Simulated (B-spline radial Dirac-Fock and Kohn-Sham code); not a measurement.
Relativistic shifts of the levels of Lr⁹⁰⁺

System: lawrencium as Lr⁹⁰⁺ in the configuration [Ne] 3s2 3p1.

Both columns are ΔSCF binding energies of the configuration average from a radial finite-basis atomic code: non-relativistic Hartree-Fock with a point nucleus, and Dirac-Fock with a finite nucleus and the Coulomb interaction alone, averaged over the two j levels with weights 2j+1.

```
shell  Hartree-Fock (eV)  Dirac-Fock (eV)  shift (eV)  shift (%)
   1s           136913.6         163857.6   +26944.00     +19.68
   2s            31507.0          39527.7    +8020.70     +25.46
   2p            30931.0          33988.7    +3057.70      +9.89
   3s            13351.1          15890.1    +2539.02     +19.02
   3p            13174.4          14334.2    +1159.81      +8.80
```

Relativity binds 1s, 2s, 2p, 3s, 3p more strongly, among those listed most of all 2s in relative terms.

Values without a named source are computed, but for edge energies of neutral atoms, which are taken from tables.
